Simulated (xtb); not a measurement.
C3H7O2, doublet, at a GFN2-xTB geometry. Base run: GFN0-xTB in xtb.

Input for xtb:
```
$ xtb mol.xyz --gfn 0 --uhf 1 --json

# file mol.xyz
12

C      1.99023248     0.40467319     0.01228498
O      1.12307932    -0.62263764    -0.39845659
C     -0.16768770    -0.23805746    -0.67488860
C     -1.05351121    -0.05487559     0.66183113
O     -2.24162257     0.37092892     0.35792977
H      2.00415331     1.22731933    -0.71077847
H      1.69374747     0.80150983     0.99152291
H      2.98130173    -0.03750718     0.09120019
H     -0.64115609    -1.04556706    -1.23494497
H     -0.23155284     0.70585661    -1.22781825
H     -1.01524996    -1.01885081     1.20686636
H     -0.45709912     0.71046824     1.21280186
```

The base run was repeated with changes; each row names its change, and settings that it needs were set with it.

```csv
change,ΔE vs base (kJ/mol)
base,0.00
etemp = 10000,-133.6
acc = 0.1,0.00
etemp = 10,0.00
acc = 30,0.00
etemp = 3000,-13.76
```
